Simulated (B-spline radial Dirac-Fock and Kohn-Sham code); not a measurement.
## X-ray scattering factor of Ti

System: atomic titanium, configuration [Ar] 3d1 4s2 4p1 (not the ground configuration).

Calculated with a radial B-spline solver, using configuration-average Dirac-Fock orbitals. f₀ is the Fourier transform of the spherical electron density, S the Waller-Hartree incoherent function, and s = sin θ/λ.

| s (Å⁻¹) | f₀ | S |
| --- | --- | --- |
| 0 | 22.000 | 0.000 |
| 0.07 | 20.266 | 2.231 |
| 0.09 | 19.448 | 3.059 |
| 0.11 | 18.644 | 3.779 |
| 0.13 | 17.890 | 4.400 |
| 0.16 | 16.872 | 5.215 |
| 0.2 | 15.684 | 6.216 |
| 0.25 | 14.349 | 7.412 |
| 0.31 | 12.860 | 8.731 |
| 0.38 | 11.289 | 10.081 |
| 0.46 | 9.801 | 11.399 |
| 0.57 | 8.332 | 12.854 |
| 0.7 | 7.248 | 14.119 |
| 0.86 | 6.385 | 15.259 |
| 1.06 | 5.494 | 16.402 |
| 1.3 | 4.458 | 17.539 |
| 1.6 | 3.327 | 18.621 |
| 1.97 | 2.355 | 19.507 |
| 2.42 | 1.711 | 20.156 |
| 2.98 | 1.347 | 20.653 |
| 3.67 | 1.125 | 21.070 |
| 4.51 | 0.927 | 21.422 |
| 5.55 | 0.710 | 21.690 |

f₀ starts at the number of electrons, 22, and has fallen to half at s ≈ 0.40 Å⁻¹. The sum of ⟨r²⟩ over the electrons is 59.26 bohr². It fixes the forward electron scattering factor, f_e(0) = (a₀/3)Σ⟨r²⟩ = 10.453 Å.
